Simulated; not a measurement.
MP2, SCS-MP2 and SOS-MP2 from spin components

System: C2H5S, charge -1, singlet, the carbanion C[CH-]S (not its isomer ethanethiolate), at a GFN2-xTB geometry (a gas-phase anion, which may not be bound at this level). Level: MP2/6-31G*. Sums are taken with unrounded values, so a last digit can differ.

Here is a job for the program.
Input:
```yaml
crystal:
  periodic: [false, false, false]
  atoms:
    - {symbol: C, position_ang: [1.52434303, 0.56093113, 0.31490785]}
    - {symbol: C, position_ang: [0.04453370, 0.87676947, 0.10016236]}
    - {symbol: S, position_ang: [-0.85537500, -0.67174547, -0.23650192]}
    - {symbol: H, position_ang: [-1.44275204, -0.78543274, 0.97497304]}
    - {symbol: H, position_ang: [-0.04239817, 1.42199110, -0.87086914]}
    - {symbol: H, position_ang: [2.05346159, 1.50095317, 0.52444131]}
    - {symbol: H, position_ang: [1.64604989, -0.08913262, 1.18939805]}
    - {symbol: H, position_ang: [2.05837829, 0.07334497, -0.52433387]}
basis:
  gaussian:
    orbitals: 6-31G*
total_charge: -1
magnetization: {spin_polarized: false}
correlation: {method: mp2}
```

It gave an SCF energy of -476.052952 Eh, a same-spin correlation energy of -0.091358 Eh and an opposite-spin one of -0.295321 Eh.

Question: Work out the MP2, SCS-MP2 (6/5 and 1/3) and SOS-MP2 (1.3 and 0) correlation and total energies.

Answer: MP2: -0.295321 + (-0.091358) = -0.386678 Eh, total -476.439631 Eh, as the program printed. SCS-MP2: 1.2 × (-0.295321) + (-0.091358)/3 = -0.384837 Eh, total -476.437790 Eh. SOS-MP2: 1.3 × (-0.295321) = -0.383917 Eh, total -476.436869 Eh. Opposite spins carry 76 % of the MP2 correlation; same-spin pairs are already kept apart by exchange.
